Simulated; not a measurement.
Values are calculated unless marked as measured or tabulated.
The radium ion Ra71+, 17 electrons, occupied as [Ne] 3s2 3p5.

Code: a radial shooting solver on a logarithmic mesh with Libxc functionals. Model: scalar-relativistic Kohn-Sham, r2SCAN, spin-polarised, spherical densities, finite nucleus; open shells are filled with parallel spins first (spin-orbit coupling, left out, can overturn this in heavy ions); meta-GGA in the generalised Kohn-Sham scheme; Fermi nuclear charge, rms radius 5.7211 fm.

Energy parts (hartree):
part                       energy
total                 -18860.6693
kinetic                22590.4924
electron-nucleus      -42954.6201
Hartree                 1718.4719
exchange-correlation    -215.0135

Orbitals (lengths in bohr, moments of r in powers of bohr; <r^-3> diverges for s and p1/2):
orbital  occ.  eigenvalue (hartree)  <r^-3>      <r>
1s up       1             -4055.361       -  0.01456
1s down     1             -4055.098       -  0.01456
2s up       1             -922.5327       -  0.06066
2s down     1             -922.4488       -  0.06066
2p up       3             -812.6870   40210  0.05575
2p down     3             -812.4972   40200  0.05575
3s up       1             -364.9901       -   0.1484
3s down     1             -364.4019       -   0.1484
3p up       3             -333.0641   11240   0.1488
3p down     2             -332.4736   11240   0.1488

The highest occupied level is 3p down at -9047.1 eV. For comparison, the ionisation energy in NIST's Atomic Spectra Database is 8880 eV (theoretical). In exact Kohn-Sham theory the highest level is minus the ionisation energy, but local and semilocal functionals leave it too shallow, through self-interaction and a potential that decays too fast; potentials with the right tail come closer. Spin moment in Bohr magnetons: 1. Summed over all electrons, <r^2> = 0.2105 bohr^2, which gives a Langevin (diamagnetic) susceptibility term of -0.167 x 10^-6 cm^3/mol.

Time and hardware: the calculation behind this took 0.12 s of wall time on one thread (processor not recorded).
